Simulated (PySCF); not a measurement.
C3H7NO, charge +1, doublet, at a GFN2-xTB geometry (a state made from the parent by changing its charge; the spin is typed, not shown lowest). Base run: B3LYP/STO-3G in PySCF.

PySCF was given this input:
```python
from pyscf import gto, scf, dft

mol = gto.Mole()
mol.atom = '''
    C     1.68329532   -0.09113492    0.47107214
    N     0.30909104   -0.14608122    0.16349990
    C    -0.42617618   -1.34232541    0.28466214
    C    -0.34916912    0.93542627   -0.43101806
    O    -1.52597055    0.94316640   -0.61483085
    H     2.04633719    0.93710356    0.48465930
    H     1.87719781   -0.57056285    1.43783359
    H     2.28710937   -0.66123588   -0.25266241
    H    -1.47165484   -1.09054420    0.51899731
    H    -0.49417325   -1.88764987   -0.67172278
    H     0.02006589   -2.01902430    1.01297292
    H     0.33154470    1.75735509   -0.70422756
'''
mol.basis = 'sto-3g'
mol.charge = 1
mol.spin = 1
mol.verbose = 4
mol.build()

mf = dft.UKS(mol)
mf.xc = 'b3lyp'
mf.kernel()
```

Each row names what was changed in the base input (with any setting that the change needs).

```json
[
 {"change": "base", "ΔE vs base (mEh)": "0.000", "fitting functions": "-"},
 {"change": "only_dfj = on; auxbasis = def2-universal-jfit", "ΔE vs base (mEh)": "-2.516", "fitting functions": "322"},
 {"change": "auxbasis = default (with mf = mf.density_fit())", "ΔE vs base (mEh)": "-1.453", "fitting functions": "505"},
 {"change": "auxbasis = even-tempered beta=2.0", "ΔE vs base (mEh)": "-5.357", "fitting functions": "285"},
 {"change": "auxbasis = def2-svp-ri", "ΔE vs base (mEh)": "-15.995", "fitting functions": "338"},
 {"change": "auxbasis = even-tempered beta=3.0", "ΔE vs base (mEh)": "-11.108", "fitting functions": "186"},
 {"change": "auxbasis = cc-pvdz-jkfit", "ΔE vs base (mEh)": "-0.150", "fitting functions": "511"},
 {"change": "auxbasis = cc-pvqz-jkfit", "ΔE vs base (mEh)": "-0.143", "fitting functions": "887"},
 {"change": "auxbasis = def2-tzvp-ri", "ΔE vs base (mEh)": "-1.173", "fitting functions": "485"},
 {"change": "auxbasis = even-tempered beta=1.6", "ΔE vs base (mEh)": "-4.919", "fitting functions": "402"}
]
```

A fitting set is made for a task (jfit for Coulomb, jkfit for Coulomb and exchange, ri for correlation) and for a family of orbital bases.

Open shells are given as the SCF converged; they aren't shown to be the lowest states, and a large step between rows can be another state.
